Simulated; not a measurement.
cis-PdBr2(CNMe)2 (C₄H₆Br₂N₂Pd), relaxed as a singlet with RKS B3LYP-D4/def2-SVP, starting from the GFN2-xTB geometry. Force threshold 0.02 eV/Å.

In the def2 sets Pd takes a core potential; there is no spin–orbit coupling. The relaxation made no stability test and no search for a lower SCF solution. No other spin state of charge 0 was run. Another isomer (singlet) lies 0.23 eV lower at PBE0-D4/def2-TZVP; other spin states weren't run for this one.

Start:

```csv
atom,x (Å),y (Å),z (Å)
Br1,-3.228,-0.578,1.191
Br2,-0.556,-1.418,3.144
C3,1.064,-0.443,0.960
C4,3.517,-0.771,1.569
C5,-1.268,0.338,-0.714
C6,-2.519,1.298,-2.717
N7,2.194,-0.574,1.193
N8,-1.786,0.786,-1.652
Pd9,-0.865,-0.456,0.996
H10,3.538,-1.283,2.533
H11,4.018,0.194,1.654
H12,4.022,-1.381,0.817
H13,-3.582,1.150,-2.515
H14,-2.241,0.775,-3.634
H15,-2.308,2.363,-2.823
```

(1) Estimate the energy that the relaxation releases and the steps that it takes.

(2) Does the start keep its bonding?

(3) Predict the relaxed structure.

## Answers

(1) 0.24 eV, in 7 steps; 55 s on 4 threads of Arm Neoverse V1 on a shared host. No frequencies were taken in this run, so the end may be a saddle point.

(2) By distances, no bond broke or formed. The bond that changes most is Br2–Pd9, from 2.37 to 2.47 Å (atoms count from 1).

(3) 
```csv
atom,x (Å),y (Å),z (Å)
Br1,-3.5075,-0.6276,1.3600
Br2,-0.6522,-1.5927,3.4074
C3,0.9088,-0.5389,1.1377
C4,3.4689,-0.6679,1.3682
C5,-1.4297,0.2575,-0.5333
C6,-2.2882,1.2991,-2.7241
N7,2.0732,-0.5610,1.1661
N8,-1.7333,0.7395,-1.5495
Pd9,-1.0405,-0.5568,1.1956
H10,3.6612,-1.1578,2.3349
H11,3.9254,0.3331,1.3714
H12,3.9204,-1.2650,0.5620
H13,-3.3863,1.2478,-2.6687
H14,-1.9421,0.7404,-3.6063
H15,-1.9782,2.3503,-2.8214
```
Bond lengths: 4 × C–N 1.16 to 1.41 Å; 2 × Br–Pd 2.47 Å; 2 × C–Pd 1.95 Å; 6 × C–H 1.10 Å.
